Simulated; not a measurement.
Reactions of CH$_{3}$CdFS (`C[S][Cd][F]`).

Computed with an electronic-structure code on PBE0-D4/def2-TZVP structures; ΔE is electronic, products minus reactants. CBS: MP2 limit from def2 TZ/QZ plus the TZ coupled-cluster correction, frozen cores. This one scheme is used for every species, atoms too. No spin–orbit coupling; open shells (•) take unrestricted orbitals. Spin–orbit coupling would lower the free atoms: a little for C, F, S. def2 core potentials past Kr. For Br, Cd, Ga, Mg outer-core shells are correlated without core-valence functions, so the limit isn't a true one: a few kJ/mol of doubt a bond, and 10 to 20 or more in all where bonds break to atoms. Scalar relativity is left out up to krypton. Each species was taken in one conformer, which may not be the lowest.

**Question.** Order these by ΔE at CCSD(T)/CBS, lowest first. (Best estimate.)
A. `C[S][Cd][F]` + silanol → `[F][Cd][O][SiH3]` + CH₃SH
B. `C[S][Cd][F]` + `[NH2][Ga]([Cl])[Br]` → `C[S][Cd][NH2]` + `[F][Ga]([Cl])[Br]`
C. `C[S][Cd][F]` + CH₃SH → `C[S][Cd][S]C` + H–F
D. `C[S][Cd][F]` + `[NH2][Cd][SH]` → `C[S][Cd][NH2]` + `[F][Cd][SH]`
E. `C[S][Cd][F]` → C• + Cd (atom) + F• + 3 H• + S•
F. `C[S][Cd][F]` + HCl → `C[S][Cd][Cl]` + H–F
G. `C[S][Cd][F]` + CH₃OH → `C[O][Cd][F]` + CH₃SH
H. `C[S][Cd][F]` + `[OH][MgH]` → `C[S][Cd][OH]` + `[F][MgH]`

**Answer.** F (-86.8 kJ/mol), C (-43.3 kJ/mol), H (-27.1 kJ/mol), D (+2.3 kJ/mol), B (+26.2 kJ/mol), A (+61.6 kJ/mol), G (+90.7 kJ/mol), E (+2125.7 kJ/mol).

Largest T1 diagnostic: 0.018, for `C[O][Cd][F]`.

Wall-clock times of runs on species here (2 to 11 atoms): PBE0-D4/def2-TZVP relaxation (18 runs), 0.65 s to 2.4 min each on 2 to 4 threads, plus one NVIDIA H100 GPU for one of the runs; PBE0-D4/def2-TZVP vibrational analysis (17 runs), 1.2 s to 3.4 min each on 2 to 4 threads. They ran on various AMD EPYC, Arm Neoverse and Intel Xeon processors (where recorded). Some hosts and some GPUs were shared with other jobs. The program was a development build.
